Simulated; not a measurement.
The numbers below are computed, except where a source is named.
Es81+, 18 electrons, occupied as [Ar] (the NIST ground configuration).

Level of theory: scalar-relativistic Kohn-Sham, LDA (Slater exchange, VWN5 correlation), spin-polarised, spherical densities, finite nucleus; Fermi nuclear charge, rms radius 5.85 fm (estimated from 0.836 A^(1/3) + 0.57 fm) (a radial shooting solver on a logarithmic mesh with Libxc functionals).

Energy parts (hartree):
total: -25298.3195
kinetic: 32308.7507
electron-nucleus: -59519.4581
Hartree: 2158.9468
exchange-correlation: -246.5588

Orbitals (lengths in bohr, moments of r in powers of bohr; r(90%) holds 90 % of the orbital's charge):
orbital  occ.  eigenvalue (hartree)      <r^2>  r(90%)
1s          2             -5377.987  0.0002115  0.0228
2s          2             -1249.456   0.003083  0.0796
2p          6             -1061.347   0.002855  0.0790
3s          2             -489.8465    0.01805   0.184
3p          6             -436.3691    0.01925   0.192

The highest occupied level is 3p at -11874.2 eV. The density falls to 0.001 e/bohr^3 at r = 0.43 bohr. The electron density at the nucleus is 1.243e+07 e/bohr^3 (large components only). Summed over all electrons, <r^2> = 0.1753 bohr^2, which gives a Langevin (diamagnetic) susceptibility term of -0.139 x 10^-6 cm^3/mol. For comparison, the ionisation energy in NIST's Atomic Spectra Database is 11570 eV (theoretical). In exact Kohn-Sham theory the highest level is minus the ionisation energy, but local and semilocal functionals leave it too shallow, through self-interaction and a potential that decays too fast; potentials with the right tail come closer.

Beside tabulated values, note that scalar-relativistic runs lack spin-orbit coupling.

Timing: the run behind this took 0.12 s (wall time) on one thread (processor not recorded).
